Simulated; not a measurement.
Calculated with an electronic-structure code (gas phase, PBE0-D4/def2-TZVP geometries, no zero-point term in ΔE). CCSD(T)/CBS is the MP2 limit (def2-TZVPP, def2-QZVPP) plus CCSD(T) − MP2 in def2-TZVPP, frozen cores. Functionals use def2-TZVPP. B3LYP here is the variant with VWN-RPA as its local correlation; programs differ in this. One conformer a species, not always the lowest.

`O[SiH](F)[SiH2]F` + `O=C=NB(Cl)Cl` → `O[SiH](F)[SiH2]Cl` + `O=C=NB(F)Cl`  (redistribution)

Q: Is it downhill or uphill in electronic energy at CCSD(T)/CBS, and by how much? (An estimate is asked.)

A: the program gave: Downhill: ΔE = -0.34 eV.

Q: What do these levels give: B3LYP-D4, r2SCANh-D4, ωB97M-V, B3LYP, CAM-B3LYP, MP2/def2-SVP, HF/def2-TZVPP, MP2/def2-TZVPP, CCSD/def2-TZVPP, HF/def2-QZVPP, MP2/CBS(def2), CCSD/CBS(def2)? (Best estimate.)

A: Computed: B3LYP-D4 -0.35, r2SCANh-D4 -0.39, ωB97M-V -0.39, B3LYP -0.34, CAM-B3LYP -0.35, MP2/def2-SVP -0.41, HF/def2-TZVPP -0.42, MP2/def2-TZVPP -0.30, CCSD/def2-TZVPP -0.36, HF/def2-QZVPP -0.41, MP2/CBS(def2) -0.30, CCSD/CBS(def2) -0.35 eV.

Largest T1 diagnostic among the species: 0.015.

Leaving LDA and LC-ωPBE aside and taking each functional with its dispersion term where it has one, the values, not all of them listed here, spread over 0.08 eV, from r2SCAN0-D4 to BLYP-D4. LDA lies −0.04 eV from PBE without D4. At CCSD(T), def2-SVP lies −0.10 eV from the extrapolated value and def2-TZVPP −0.00 eV. From BLYP to BHLYP (50 % exact exchange), in def2-TZVPP and without D4, ΔE moves by −0.06 eV.

Wall times of runs on species here (6 to 9 atoms): BLYP-D4/def2-TZVPP single point (4 runs), 1.2 to 3.8 s each; B3LYP-D4/def2-TZVPP single point (4 runs), 2.9 to 8 s each; wB97M-V/def2-TZVPP single point (4 runs), 7 to 21 s each; PBE0-D4/def2-TZVP vibrational analysis (4 runs), 69 s to 3.2 min each. They ran on 2 to 4 threads of Arm Neoverse V2 (where recorded). Some hosts were shared, so the times are rough. The program was a development build.
